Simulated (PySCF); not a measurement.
Os(Cp)2 (C10H10Os), SMILES [Os+2].c1cc[cH-]c1.c1cc[cH-]c1 (of its parts, which are bonded in the computed structure), neutral, multiplicity 1.

Geometry optimised at PBE0-D3(BJ)/def2-SVP. The multiplicity is an assumed one; no other spin state was optimised. The isomer is the one that the SMILES or the coordinates give; other isomers of the formula were not compared. The def2 effective core potentials stand for the cores of Os; spin–orbit coupling is left out.

Computed with PySCF with r2SCAN/def2-SVP.

The molecule is in vacuum.

```json
{
 "total_energy": "-477.35165 hartree",
 "point_group": "D5h",
 "highest_occupied_level": "-4.89 eV",
 "lowest_empty_level": "0.18 eV",
 "orbital_gap": "5.06 eV",
 "dipole_moment": "0.000 e·Å",
 "quadrupole, principal values (traceless, Buckingham form, about the centre of nuclear charge)": "-9.66, 4.83, 4.83 D·Å",
 "mean_static_polarisability": "123.2 bohr³ (18.26 Å³)",
 "polarisability_principal_values": "109.5, 109.5, 150.7 bohr³"
}
```
